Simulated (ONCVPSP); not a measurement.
# mendelevium (Md): ONCV pseudisation with PBE, scalar-relativistic reference atom.

```json
{
  "Element": "mendelevium",
  "Generator": "ONCVPSP 4.0.1",
  "Type": "optimised norm-conserving Vanderbilt (ONCV)",
  "Functional": "PBE",
  "Relativity": "scalar-relativistic",
  "Frozen core": "[Xe] 4f14 5d10",
  "Valence charge": "23",
  "Reference configuration": "5f12 6s2 6p6 6d1 7s2",
  "Partial waves": "6s+7s: rc 1.65 bohr, ncon 4, nbas 8, qcut 9.3 1/bohr, 2 projectors; 6p: rc 1.50 bohr, ncon 5, nbas 9, qcut 6.3 1/bohr, 2 projectors, debl 0.5 Ha; 6d: rc 4.00 bohr, ncon 4, nbas 9, qcut 4.7 1/bohr, 2 projectors, debl 2.4 Ha; 5f: rc 1.10 bohr, ncon 4, nbas 9, qcut 16 1/bohr, 2 projectors, debl 2.1 Ha",
  "Local potential": "polynomial inside 0.90 bohr (lpopt 5, dvloc0 3 Ha)",
  "Core correction": "none"
}
```

(1) Is a potential produced?

Results:

(1) No. ONCVPSP 4.0.1 stopped with "ERROR pspot: first pseudo wave function has node, program will stop": the optimised pseudo-wave of the first projector has a node, so the radial equation cannot be inverted for a potential. It happened in the s channel.

Cost: the ONCVPSP run behind this lasted 0.27 s of wall time on one thread (processor not recorded).
